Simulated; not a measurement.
`C=[C](F)[GeH2][CH3]` + `O=CO` → `[CH3][GeH2][O]C=O` + `C=CF`  (ligand exchange at a Ge–C bond)

Calculated with an electronic-structure code (gas phase, PBE0-D4/def2-TZVP geometries, no zero-point term in ΔE). CCSD(T)/CBS adds triple-zeta CCSD(T) − MP2 to the extrapolated MP2 energy (def2 sets, frozen cores). This one scheme is used for every species. DFT in def2-TZVPP. B3LYP here is the variant with VWN-RPA as its local correlation; programs differ in this. For Ge outer-core shells are correlated without core-valence functions, which leaves a few kJ/mol of doubt a bond. Scalar relativity is left out up to krypton. Each species was taken in one conformer, which may not be the lowest.

```json
{"level": "B3LYP-D4", "ΔE (kJ/mol)": "-60.3"}
{"level": "B2PLYP", "ΔE (kJ/mol)": "-61.8"}
{"level": "MP2/def2-TZVPP", "ΔE (kJ/mol)": "-58.8"}
{"level": "CCSD/CBS(def2)", "ΔE (kJ/mol)": "-58.7"}
```

Problem. What does CCSD(T)/CBS give? (Best estimate.)

Solution. The calculation gave: -57.7 kJ/mol. The listed levels differ from it by -2.6, -4.1, -1.1, -1.0 kJ/mol.

Largest T1 diagnostic among the species: 0.016.

In def2-TZVPP, CCSD(T) changes the Hartree–Fock value by +14.4 kJ/mol (the triples alone add +1.0 kJ/mol) and MP2 changes it by +14.3 kJ/mol.

CCSD(T)/CBS has its own doubt, a few kJ/mol and more with outer-core shells, so smaller differences from it don't rank the levels.

Wall times of runs on species here (5 to 12 atoms): PBE0-D4/def2-TZVPP single point (4 runs), 1.1 to 4 s each; CCSD(T)/def2-TZVPP single point (4 runs), 9 s to 6.8 min each. They ran on 2 to 4 threads of AMD EPYC or Arm Neoverse V1 (where recorded). Some hosts were shared, so the times are rough. The program was a development build.
